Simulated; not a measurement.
Reactions of CH₃F₂Ga (`F[CH](F)[GaH2]`).

Program: an electronic-structure code. Geometries: PBE0-D4/def2-TZVP. ΔE: electronic, gas phase. CBS: MP2 limit from def2 TZ/QZ plus the TZ coupled-cluster correction, frozen cores. This one scheme is used for every species. Double bonds are as drawn, so ΔE can hold a change between cis and trans. DFT in def2-TZVPP. def2 core potentials past Kr. For Ga, Sb, Se outer-core shells are correlated without core-valence functions, which leaves a few kJ/mol of doubt a bond. Scalar relativity is left out up to krypton. One conformer a species, not always the lowest.

```tsv
reaction	ωB97M-V (kJ/mol)	CCSD/CBS(def2) (kJ/mol)	r2SCAN-D4 (kJ/mol)	B2PLYP (kJ/mol)	CCSD(T)/CBS(def2) (kJ/mol)
`F[CH](F)[GaH2]` + `C[SiH2]OB[SiH3]` → `[SiH3][BH][GaH2]` + `C[SiH2]OC(F)F`	115	113	106	121	114
`F[CH](F)[GaH2]` + `[F][SbH][SeH]` → `[GaH2][SbH][SeH]` + `FC(F)F`	-48	-48	-50	-46	-47
`F[CH](F)[GaH2]` + `N[SiH3]` → `FC(F)N[SiH3]` + `[GaH3]`	-25	-18	-24	-20	-17
`F[CH](F)[GaH2]` + `O/C=N/[SiH3]` → `O/[C]([GaH2])=N/[SiH3]` + `FCF`	-41	-44	-45	-38	-48
`F[CH](F)[GaH2]` + `NBCl` → `[Cl][GaH2]` + `NBC(F)F`	-80	-81	-79	-81	-79
`F[CH](F)[GaH2]` + `C=CF` → `C=[C](F)[GaH2]` + `FCF`	-37	-41	-37	-39	-42
`F[CH](F)[GaH2]` + `C=CF` → `F/C=C/C(F)F` + `[GaH3]`	-18	-14	-18	-15	-13
```

Largest T1 diagnostic: 0.015, for `O/[C]([GaH2])=N/[SiH3]`.

Wall times of runs on species here (4 to 14 atoms): PBE0-D4/def2-TZVPP single point (19 runs), 0.45 to 3.9 s each; CCSD(T)/def2-TZVPP single point (19 runs), 1.4 s to 10 min each. They ran on 2 to 4 threads of various AMD EPYC and Arm Neoverse processors (where recorded). Some hosts were shared, so the times are rough. The program was a development build.
